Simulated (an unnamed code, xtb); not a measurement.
## Two structures of C4H5Li

Structure X is a singlet given by its coordinates and structure Y is `[Li][C]#CCC`, a singlet. Both are isolated molecules in the gas phase, relaxed with PBE0-D3(BJ)/pcseg-1.

X (Å):

```xyz
10

C    -1.2901   -0.9327   -2.0113
C    -0.5331   -0.1157   -1.2328
C     0.1666   -0.6204   -0.0473
C     0.7497   -1.8343    0.0658
Li   -1.3641   -2.4054   -0.7258
H    -1.7461   -0.4052   -2.8596
H    -0.4343    0.9716   -1.3782
H     0.2100    0.0410    0.8254
H     0.8953   -2.4619   -0.8194
H     1.2132   -2.1632    0.9949
```

Close contacts (Å): C1–C2 1.36, C1–Li5 1.96, C2–C3 1.47, C2–Li5 2.49, C3–C4 1.35, C3–Li5 2.45, C4–Li5 2.33, C1–H6 1.10, C2–H7 1.10, C3–H8 1.10, C4–H9 1.09, C4–H10 1.09, Li5–H9 2.26.

Y (Å):

```xyz
10

C    -2.9371    1.5082    0.7796
C    -1.4316    1.2845    0.6629
C    -1.0451    0.5593   -0.5429
C    -0.7430   -0.0536   -1.5663
Li   -0.2778   -0.9914   -3.1319
H    -3.1837    2.0557    1.6983
H    -3.3111    2.0835   -0.0754
H    -3.4713    0.5510    0.7948
H    -0.9137    2.2557    0.6855
H    -1.0725    0.7371    1.5479
```

Energies in hartree; the thermal terms are from PBE0-D3(BJ)/pcseg-1 harmonic frequencies (ideal gas, rigid rotor, one conformer each, 298.15 K, 1 atm) and include the zero-point energy:

```
                              X           Y
E, CCSD(T)/def2-SVP  −162.249393  −162.258103
    E, MP2/def2-SVP  −162.184918  −162.198865
  E, MP2/def2-TZVPP  −162.510072  −162.523261
  zero-point energy     0.074609     0.075769
       H(298 K) − E     0.081069     0.082991
       G(298 K) − E     0.046926     0.046603
```

Question: Correct the CCSD(T) difference for the basis set by the MP2 change, then work out ΔE, ΔE₀, ΔH and ΔG for X → Y in kcal/mol (1 Eh = 627.51 kcal/mol) and the equilibrium ratio [Y]/[X].

Answer: 1. Differences Y − X: CCSD(T) −0.008710, MP2 in the small set −0.013947, MP2 in the large set −0.013189 Eh.
2. ΔE = −0.008710 + (−0.013189 − (−0.013947)) = −0.007952 Eh = −4.99 kcal/mol.
3. ΔE₀ = ΔE + ΔZPE = −0.007952 + (+0.001160) Eh = −4.26 kcal/mol.
4. ΔH = ΔE + (+0.001922) Eh = −3.78 kcal/mol.
5. ΔG = ΔE + (−0.000323) Eh = −5.19 kcal/mol, so ΔS = (ΔH − ΔG)/T = +19.8 J/(mol K).
6. kT = 0.9442 mEh, so K = [Y]/[X] = exp(−ΔG/kT) = exp(+8.76) ≈ 6.4 × 10^3.

Structure Y is favoured at this temperature. An error of 1 kcal/mol in ΔG would change K by a factor of 5.4. Mirror images and further conformers aren't counted.

Other levels gave ΔE = −2.4 (PBE0-D3(BJ)/pcseg-1); −7.0 (HF/def2-SVP); −8.8 (MP2/def2-SVP); −5.5 (CCSD(T)/def2-SVP) kcal/mol. The correlated steps freeze 4 core orbitals; the last core shell of Li is correlated, in a basis made for valence electrons. Programs: unnamed code.
